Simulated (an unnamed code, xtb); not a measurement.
One start, two levels: [Al(OH)4]− (intended: SMILES [OH][Al-]([OH])([OH])[OH]), every atom displaced at random, sigma 0.30 A.

```xyz
9

Al    -0.2035    -0.2145     0.2358
O      0.0141     0.9783    -1.8529
H     -0.1811    -0.2853    -2.0537
O      0.2871     1.7100     0.8552
H     -0.2798     2.7011     1.2644
O     -1.4312    -1.0820    -0.0934
H     -1.3906    -1.8805     0.8240
O      0.9496    -0.6275     0.1349
H      2.2354    -1.2997     0.6858
```
Charge -1, spin multiplicity 1.

With GFN2-xTB as run in xtb the first stationary point (minimum) lies 398.0 kcal/mol below the start; the intended bonds are there.

What does PBE0/def2-TZVPD, restricted as run in the unnamed code give from the same start?

The same connectivity: the first stationary point (minimum) lies 440.6 kcal/mol below the start; the intended bonds are there; point group S4.
Bond lengths (Å): Al1–O2 1.772, Al1–O4 1.772, Al1–O6 1.772, Al1–O8 1.772, O2–H3 0.957, O4–H5 0.957, O6–H7 0.957, O8–H9 0.957; angles (°): O2–Al1–O4 105.8, O2–Al1–O6 105.8, O2–Al1–O8 117.0, O4–Al1–O6 117.0, O4–Al1–O8 105.9, O6–Al1–O8 105.8, Al1–O2–H3 111.8, Al1–O4–H5 111.8, Al1–O6–H7 111.9, Al1–O8–H9 111.8.  Bonds are judged by distance (1.2 times the sum of covalent radii, 1.32 for bridging hydrogen, 1.5 where pieces are held stiffly; atoms across a flat four-ring of two O, N, S or halogen bridges, and doubly bridged s-block atoms, are not joined).
